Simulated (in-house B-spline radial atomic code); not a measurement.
Checks on a self-consistent run for Md+, [Xe] 4f14 5d9 5f13 6s2 6p6 7s1 10p1. Computed with an all-electron radial atomic-structure program (B-spline basis): Dirac-Hartree-Fock, average of configuration, Fermi nucleus of rms radius 5.89206 fm.

```json
{"orbital": "1s1/2", "q": "2", "ε (Eh)": "-5391.07369", "<1/r>": "146.357", "<r²>": "0.000198892", "small-component weight": "0.15893"}
{"orbital": "2s1/2", "q": "2", "ε (Eh)": "-1052.90154", "<1/r>": "37.8743", "<r²>": "0.00287989", "small-component weight": "0.038222"}
{"orbital": "2p1/2", "q": "2", "ε (Eh)": "-1017.99199", "<1/r>": "37.8893", "<r²>": "0.00193983", "small-component weight": "0.038463"}
{"orbital": "2p3/2", "q": "4", "ε (Eh)": "-791.45775", "<1/r>": "25.4035", "<r²>": "0.00309185", "small-component weight": "0.031133"}
{"orbital": "3s1/2", "q": "2", "ε (Eh)": "-277.54288", "<1/r>": "13.6092", "<r²>": "0.0187112", "small-component weight": "0.013305"}
{"orbital": "3p1/2", "q": "2", "ε (Eh)": "-261.52716", "<1/r>": "13.5235", "<r²>": "0.0166495", "small-component weight": "0.013282"}
{"orbital": "3p3/2", "q": "4", "ε (Eh)": "-207.59991", "<1/r>": "10.2171", "<r²>": "0.0226342", "small-component weight": "0.011137"}
{"orbital": "3d3/2", "q": "4", "ε (Eh)": "-182.93766", "<1/r>": "10.0989", "<r²>": "0.0168266", "small-component weight": "0.010992"}
{"orbital": "3d5/2", "q": "6", "ε (Eh)": "-172.72600", "<1/r>": "9.50239", "<r²>": "0.0183907", "small-component weight": "0.010486"}
{"orbital": "4s1/2", "q": "2", "ε (Eh)": "-76.82794", "<1/r>": "5.82237", "<r²>": "0.0851528", "small-component weight": "0.0049784"}
{"orbital": "4p1/2", "q": "2", "ε (Eh)": "-69.33479", "<1/r>": "5.71488", "<r²>": "0.0839777", "small-component weight": "0.0048819"}
{"orbital": "4p3/2", "q": "4", "ε (Eh)": "-54.46517", "<1/r>": "4.61455", "<r²>": "0.108647", "small-component weight": "0.004108"}
{"orbital": "4d3/2", "q": "4", "ε (Eh)": "-42.70855", "<1/r>": "4.43113", "<r²>": "0.105878", "small-component weight": "0.0038681"}
{"orbital": "4d5/2", "q": "6", "ε (Eh)": "-40.06884", "<1/r>": "4.22095", "<r²>": "0.113445", "small-component weight": "0.00368"}
{"orbital": "5s1/2", "q": "2", "ε (Eh)": "-18.97382", "<1/r>": "2.61972", "<r²>": "0.350349", "small-component weight": "0.0016979"}
{"orbital": "5p1/2", "q": "2", "ε (Eh)": "-15.77363", "<1/r>": "2.50847", "<r²>": "0.373267", "small-component weight": "0.0015962"}
{"orbital": "5p3/2", "q": "4", "ε (Eh)": "-11.91038", "<1/r>": "2.09533", "<r²>": "0.481189", "small-component weight": "0.0013064"}
{"orbital": "4f5/2", "q": "6", "ε (Eh)": "-24.59519", "<1/r>": "3.9778", "<r²>": "0.101912", "small-component weight": "0.0033203"}
{"orbital": "4f7/2", "q": "8", "ε (Eh)": "-23.86590", "<1/r>": "3.89915", "<r²>": "0.105369", "small-component weight": "0.0032422"}
{"orbital": "5d3/2", "q": "3.6", "ε (Eh)": "-7.22126", "<1/r>": "1.87771", "<r²>": "0.58135", "small-component weight": "0.0010891"}
{"orbital": "5d5/2", "q": "5.4", "ε (Eh)": "-6.63302", "<1/r>": "1.79361", "<r²>": "0.626018", "small-component weight": "0.0010207"}
{"orbital": "5f5/2", "q": "5.5714", "ε (Eh)": "-1.31419", "<1/r>": "1.32052", "<r²>": "1.19573", "small-component weight": "0.00059004"}
{"orbital": "5f7/2", "q": "7.4286", "ε (Eh)": "-1.22230", "<1/r>": "1.28132", "<r²>": "1.27646", "small-component weight": "0.00056024"}
{"orbital": "6s1/2", "q": "2", "ε (Eh)": "-3.45385", "<1/r>": "1.09794", "<r²>": "1.6972", "small-component weight": "0.00041965"}
{"orbital": "6p1/2", "q": "2", "ε (Eh)": "-2.38619", "<1/r>": "0.992452", "<r²>": "2.04734", "small-component weight": "0.0003515"}
{"orbital": "6p3/2", "q": "4", "ε (Eh)": "-1.70509", "<1/r>": "0.805075", "<r²>": "2.90035", "small-component weight": "0.00024389"}
{"orbital": "7s1/2", "q": "1", "ε (Eh)": "-0.68830", "<1/r>": "0.391772", "<r²>": "11.3276", "small-component weight": "5.8681e-05"}
{"orbital": "10p1/2", "q": "0.33333", "ε (Eh)": "-0.06552", "<1/r>": "0.0597652", "<r²>": "567.618", "small-component weight": "2.901e-06"}
{"orbital": "10p3/2", "q": "0.66667", "ε (Eh)": "-0.06209", "<1/r>": "0.0564169", "<r²>": "633.291", "small-component weight": "2.6725e-06"}
```

Electron-electron repulsion V_ee = 12545.8777 hartree.

(1) What total energy follows from the eigenvalues?

(2) Does the Dirac virial theorem hold?

(3) What diamagnetic shielding (Lamb formula) and susceptibility (Langevin formula) do the radii give?

Results:

(1) The eigenvalues count the repulsion twice, so E = Σqε - V_ee = -23240.949 - 12545.878 = -35786.826 hartree; the run printed -35786.826.

(2) For a point nucleus E = -2c²Σq·w, with w the small-component weight. Here Σq·w = 0.95121 and c = 137.0360, so the ratio E/(-2c²Σq·w) is 1.001726; the finite nucleus accounts for the departure from 1.

(3) σ = (α²/3)Σq<1/r> = 937.851/(3·137.036²) = 16647 ppm, and χ = -0.79199×10⁻⁶·Σq<r²> = -531×10⁻⁶ cm³/mol with Σq<r²> = 670.5 bohr². Both are non-relativistic formulas without the paramagnetism of open shells; for so heavy an element the full relativistic shielding is larger by tens of per cent and can be twice as large.

The calculation behind this took 4.1 s of wall time on one thread (processor not recorded).
